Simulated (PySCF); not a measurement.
B(F)(Me)2(NH3) (C2H9BFN), SMILES B(C)(F)C.N (of its parts, which are bonded in the computed structure), neutral, multiplicity 1. Atoms are numbered in the order given.

```xyz
14

B      0.0988    -0.1444     0.0000
F      1.4789     0.1535     0.0000
C     -0.4004    -0.8215     1.3736
H     -1.4981    -0.9344     1.4380
H      0.0231    -1.8370     1.4578
H     -0.0661    -0.2676     2.2709
C     -0.4004    -0.8215    -1.3736
H      0.0231    -1.8370    -1.4578
H     -1.4981    -0.9344    -1.4380
H     -0.0661    -0.2676    -2.2709
N     -0.5544     1.4269     0.0000
H     -1.5761     1.4226     0.0000
H     -0.2303     1.9324     0.8283
H     -0.2303     1.9324    -0.8283
```

Coordinates come from a B3LYP-D3(BJ)/def2-SVP optimisation.

Two levels are set side by side: PBE/pcSseg-1 (PySCF) and KT2/pcSseg-1 (PySCF). GIAO shifts against BF3 (¹¹B), CFCl3 (¹⁹F), NH3 (¹⁵N), TMS (¹H), TMS (¹³C) at the same level; non-relativistic, no solvent, atoms listed together averaged. Differences are taken from unrounded values.

```json
[
 {"quantity": "δ(¹¹B) of B1 (ppm)", "KT2": "-5.1", "PBE": "-6.6", "PBE minus KT2": "-1.5"},
 {"quantity": "δ(¹⁹F) of F2 (ppm)", "KT2": "-218.3", "PBE": "-213.5", "PBE minus KT2": "4.7"},
 {"quantity": "δ(¹³C) of C3, C7 (ppm)", "KT2": "7.3", "PBE": "8.2", "PBE minus KT2": "0.9"},
 {"quantity": "δ(¹⁵N) of N11 (ppm)", "KT2": "67.8", "PBE": "72.6", "PBE minus KT2": "4.8"}
]
```

Rough cost on one machine, each run with all the roots and properties that it gave: KT2 against PBE within a factor of 2.
